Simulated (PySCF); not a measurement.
Level of theory: GFN2-xTB structure, shielding tensors at PBE0/pcSseg-1 (GIAO), in PySCF 2.14 (no solvent, relativity neglected, averaged over atoms made equivalent by symmetry, fast rotation or ring inversion, one conformer).

δ = σ(ref) − σ, references computed at the same level: $^{1}$H (σ = 31.72 ppm), $^{13}$C (σ = 186.93 ppm) against TMS. Shifts are as computed. Against solution values, carbons near 30 ppm lie about +3 ppm off and those near 130 ppm about +5 ppm. Of 1211 compounds with measured shifts, 218 miss one by over three times the rms of a fit or turn the order of signals round; such compounds aren't used in these exercises.

Question: Order these molecules by the shift of their most shielded carbon, lowest δ first.
A. C#C[C@@H]1C[C@]12C[C@@H]2F
B. C=C[C@@H]1[SiH2]C[C@H]1C(=C)C
C. F[C@H]1[C@H]2C=C[C@@H]1C=C2

Answer: A (10.1 ppm, three-membered-ring carbon), B (16.9 ppm, sp3 CH2 bonded to Si), C (57.6 ppm, allylic sp3 CH).

Question: Order these molecules by the shift of their most shielded carbon-bound hydrogen, lowest δ first.
A. C=C[C@@H]1[SiH2]C[C@H]1C(=C)C
B. F[C@H]1[C@H]2C=C[C@@H]1C=C2
C. C=C[SiH2]C1=C(CC)CC1

Answer: C (1.10 ppm, hydrogen on a methyl carbon), A (1.41 ppm, hydrogen on an sp3 CH2 bonded to Si), B (3.50 ppm, hydrogen on an allylic sp3 CH).

Question: How many $^{13}$C and $^{1}$H signals does each give (equivalence by symmetry and fast rotation, but not about amide C–N or C=N bonds)? `C=C[C@@H]1[SiH2]C[C@H]1C(=C)C`, `C=C[SiH2]C1=C(CC)CC1`, `F[C@H]1[C@H]2C=C[C@@H]1C=C2`, `C#C[C@@H]1C[C@]12C[C@@H]2F`

Answer: C=C[C@@H]1[SiH2]C[C@H]1C(=C)C: 8 C, 12 H; C=C[SiH2]C1=C(CC)CC1: 8 C, 8 H; F[C@H]1[C@H]2C=C[C@@H]1C=C2: 4 C, 4 H; C#C[C@@H]1C[C@]12C[C@@H]2F: 7 C, 7 H.

Timing: 4 timed runs behind this (PBE0/pcSseg-1 NMR shielding; inputs of 15 to 23 atoms) took 20 s to 2.4 min of wall time each, on one thread of various Arm Neoverse and Intel Xeon processors (where recorded). Some hosts were shared, so the times are rough.
